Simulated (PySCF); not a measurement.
These 3 structures share the formula C5H9NO. Method: PySCF 2.14.0, PBE0-D3(BJ)/def2-SVP geometry optimisation, gas phase. One conformer each; no zero-point energy, no entropy. No frequencies were run at this level. Point groups hold within 0.08 Å.

Question: Rank from lowest to highest electronic energy at this level (kcal/mol).
A. `[CH3:1][N:2]1[CH2:3][CH2:4][CH2:5][C:6]1=[O:7]` with C1–N2–C3–C4 170°, N2–C3–C4–C5 26°, C3–C4–C5–C6 -26°, C4–C5–C6–O7 -166°
B. `[O:1]=[CH:2][N:3]1[CH2:4][CH2:5][CH2:6][CH2:7]1` with O1–C2–N3–C4 1°, C2–N3–C4–C5 167°, N3–C4–C5–C6 30°, C4–C5–C6–C7 -39°, C5–C6–C7–N3 32°
C. `CC(C)(C)N=C=O` (tert-butyl isocyanate)

Answer: A (0.0), B (8.1), C (9.1).

As drawn, the lowest has a C(=O)–N unit, which the highest lacks; the highest has cumulated double bonds and a C=N bond, which the lowest lacks. Neighbours under 2.5 kcal/mol apart (O=CN1CCCC1 and CC(C)(C)N=C=O) can change places with a better method, another conformer or zero-point energy.

```json
{"SMILES": "CN1CCCC1=O", "E (Eh)": "-325.34900", "E rel (kcal/mol)": "0.0", "dipole (D)": "3.72", "point group": "C1", "A, B, C (MHz)": "3798, 3015, 1771"}
{"SMILES": "O=CN1CCCC1", "E (Eh)": "-325.33608", "E rel (kcal/mol)": "8.1", "dipole (D)": "4.25", "point group": "C1", "A, B, C (MHz)": "6208, 1958, 1569"}
{"SMILES": "CC(C)(C)N=C=O", "E (Eh)": "-325.33453", "E rel (kcal/mol)": "9.1", "dipole (D)": "3.12", "point group": "Cs", "A, B, C (MHz)": "4573, 1589, 1586"}
```

Timing: 3 timed runs behind this (PBE0-D3(BJ)/def2-SVP geometry optimisation; inputs of 16 atoms) needed 24 to 50 s of wall time each, on one thread of Arm Neoverse V1 (where recorded). Some hosts were shared, so the times are rough.
